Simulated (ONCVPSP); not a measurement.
**plutonium: excitation energies, all-electron against ONCV**

plutonium (Pu), optimised norm-conserving Vanderbilt (ONCV), made with ONCVPSP 4.0.1 (PBEsol, scalar-relativistic). Core [Xe] 4f14, reference 5d10 5f6 6s2 6p6 7s1.75 7p0.25. Waves: 6s+7s: rc 2.30 bohr, ncon 4, nbas 9, qcut 5.7 1/bohr, 2 projectors; 6p+7p: rc 3.00 bohr, ncon 4, nbas 8, qcut 5.1 1/bohr, 2 projectors; 5d: rc 1.10 bohr, ncon 4, nbas 7, qcut 16.5 1/bohr, 1 projector; 5f: rc 1.55 bohr, ncon 5, nbas 10, qcut 12.1 1/bohr, 2 projectors, debl 3.9 Ha. Local part: polynomial inside 0.85 bohr (lpopt 5, dvloc0 0 Ha). Core correction: polynomial model core, fcfact 0.3.

Energies are relative to the spin-unpolarised reference configuration 5d10 5f6 6s2 6p6 7s1.75 7p0.25; without spin polarisation the order of configurations can differ from experiment.

```
   valence configuration  charge  ΔE all-electron (eV)  error AE − PS (meV)
5d10 5f6 6s2 6p6 7s1 7p0      +1                 5.614                 -4.0
5d10 5f6 6s2 6p6 7s0 7p0      +2                17.264                  -12
```

(1) What are ΔE and the potential's error for 5d10 5f6 6s2 6p6 7s0 7p2?

(2) What are ΔE and the potential's error for 5d10 5f6 6s2 6p6 7s2 7p0?

Note: ghosts flagged at negative energy: s at -613.0 eV, p at -301.2 eV; GHOST(+) flagged for s at 56.0 eV. A true bound ghost makes a file unfit for plane-wave use.

Answers

(1) ΔE = 5.538 eV all-electron; the error (AE − PS) is -5.3 meV.

(2) ΔE = -0.742 eV all-electron; the error (AE − PS) is +0.4 meV.

Cost: the ONCVPSP run behind this needed 6.9 s (wall time) on one thread (processor not recorded).
